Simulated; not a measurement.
Task: The mean radii <r> (bohr) of the occupied orbitals of an atom or ion are listed with their occupations. Calculated with a radial shooting solver on a logarithmic mesh with Libxc functionals: Dirac Kohn-Sham, PBEsol, spin-unpolarised, spherical densities, finite nucleus; Fermi nuclear charge, rms radius of each element as measured or else 0.836 A^(1/3) + 0.57 fm.

| orbital | occ. | <r> |
|---|---|---|
| 1s1/2 | 2 | 0.01457 |
| 2s1/2 | 2 | 0.06048 |
| 2p1/2 | 2 | 0.04922 |
| 2p3/2 | 4 | 0.05890 |
| 3s1/2 | 2 | 0.1573 |
| 3p1/2 | 2 | 0.1481 |
| 3p3/2 | 4 | 0.1656 |
| 3d3/2 | 4 | 0.1432 |
| 3d5/2 | 6 | 0.1484 |
| 4s1/2 | 2 | 0.3439 |
| 4p1/2 | 2 | 0.3430 |
| 4p3/2 | 4 | 0.3787 |
| 4d3/2 | 4 | 0.3780 |
| 4d5/2 | 6 | 0.3889 |
| 4f5/2 | 6 | 0.3851 |
| 4f7/2 | 8 | 0.3907 |
| 5s1/2 | 2 | 0.7325 |
| 5p1/2 | 2 | 0.7680 |
| 5p3/2 | 4 | 0.8495 |
| 5d3/2 | 4 | 0.9793 |
| 5d5/2 | 6 | 1.010 |
| 6s1/2 | 2 | 1.676 |
| 6p1/2 | 2 | 1.908 |
| 6p3/2 | 4 | 2.158 |
| 7s1/2 | 1 | 4.287 |

Name the element and its charge. Open shells, if any, fill j = l - 1/2 first.

Result: Z = 88, radium, charge +1: Ra+ in [Rn] 7s1. The 1s radius gives Z: for a bare nucleus <r> = (2 gamma + 1)/(2Z) with gamma = sqrt(1 - (Z/c)^2), 0.01439 bohr for Z = 88, and screening makes it slightly larger (0.01457 here). The occupations add up to 87, and the charge is Z minus that.

The calculation behind this needed 0.24 s (wall time) on one thread (processor not recorded).
